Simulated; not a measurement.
Values are calculated unless marked as measured or tabulated.
Ga3+, configuration [Ar] 3d10 (the NIST ground configuration). Code: a radial shooting solver on a logarithmic mesh with Libxc functionals. Model: scalar-relativistic Kohn-Sham, r2SCAN, spin-polarised, spherical densities, finite nucleus; meta-GGA in the generalised Kohn-Sham scheme; Fermi nuclear charge, rms radius 3.9973 fm.

Local quantities along the radius. ELF = 1/(1 + alpha^2) is the electron localisation function; alpha = (tau - tau_W)/tau_unif compares the Pauli kinetic energy density with that of the uniform gas (summed over spins); -r V(r) is the screened charge that the Kohn-Sham potential of spin up presents (atomic units); s = |grad rho|/(2 (3 pi^2)^(1/3) rho^(4/3)) is the reduced gradient. tau is taken from the large components.

| r (bohr) | ELF | alpha | -r V(r) | s |
|---|---|---|---|---|
| 0.002624 | 1.000 | 0.01837 | 30.73 | 0.4869 |
| 0.003309 | 1.000 | 0.01907 | 30.64 | 0.4710 |
| 0.004207 | 1.000 | 0.02025 | 30.53 | 0.4609 |
| 0.005348 | 1.000 | 0.02206 | 30.40 | 0.4569 |
| 0.006798 | 0.999 | 0.02478 | 30.22 | 0.4588 |
| 0.008573 | 0.999 | 0.02872 | 30.01 | 0.4665 |
| 0.0109 | 0.999 | 0.03498 | 29.73 | 0.4812 |
| 0.01385 | 0.998 | 0.04509 | 29.38 | 0.5039 |
| 0.01761 | 0.996 | 0.06231 | 28.95 | 0.5366 |
| 0.02239 | 0.991 | 0.09381 | 28.42 | 0.5815 |
| 0.02824 | 0.977 | 0.1534 | 27.80 | 0.6380 |
| 0.0359 | 0.926 | 0.2836 | 27.05 | 0.7065 |
| 0.04563 | 0.755 | 0.5691 | 26.11 | 0.7630 |
| 0.05801 | 0.452 | 1.102 | 24.87 | 0.7394 |
| 0.07316 | 0.291 | 1.560 | 23.68 | 0.5659 |
| 0.093 | 0.368 | 1.310 | 22.27 | 0.3474 |
| 0.1182 | 0.619 | 0.7846 | 20.78 | 0.2945 |
| 0.1503 | 0.783 | 0.5260 | 19.02 | 0.3850 |
| 0.1911 | 0.779 | 0.5327 | 17.13 | 0.5401 |
| 0.241 | 0.541 | 0.9210 | 15.09 | 0.6801 |
| 0.3063 | 0.233 | 1.815 | 12.96 | 0.5598 |
| 0.3894 | 0.335 | 1.409 | 10.94 | 0.2375 |
| 0.495 | 0.661 | 0.7155 | 9.105 | 0.2490 |
| 0.6243 | 0.772 | 0.5437 | 7.299 | 0.4027 |
| 0.7936 | 0.732 | 0.6048 | 5.845 | 0.6052 |
| 1.009 | 0.556 | 0.8928 | 4.780 | 0.8805 |
| 1.283 | 0.282 | 1.596 | 4.008 | 1.294 |
| 1.63 | 0.091 | 3.162 | 3.607 | 1.995 |
| 2.056 | 0.022 | 6.697 | 3.420 | 3.354 |
| 2.614 | 0.003 | 17.87 | 3.255 | 6.754 |

On this mesh the ELF has minima near r = 0.073, 0.35 bohr, which separate the shells, and maxima near 0.17 (0.80), 0.62 (0.77).

Self-consistent cycle (total energy in hartree, residual of the potential): 1: -1932.389850, 9e+00; 2: -1939.574191, 4e+00; 3: -1941.969142, 1e+00; 4: -1941.918604, 1e+00; 5: -1942.127100, 1e-01; 6: -1942.130165, 2e-02; 7: -1942.130302, 6e-03; 8: -1942.130309, 4e-04; 9: -1942.130309, 2e-04; 10: -1942.130309, 1e-04; 11: -1942.130309, 7e-05; 12: -1942.130309, 4e-06; 13: -1942.130309, 2e-06.

Cost: the calculation behind this took 0.2 s of wall time on one thread of Arm Neoverse N1. The host was shared with other jobs.
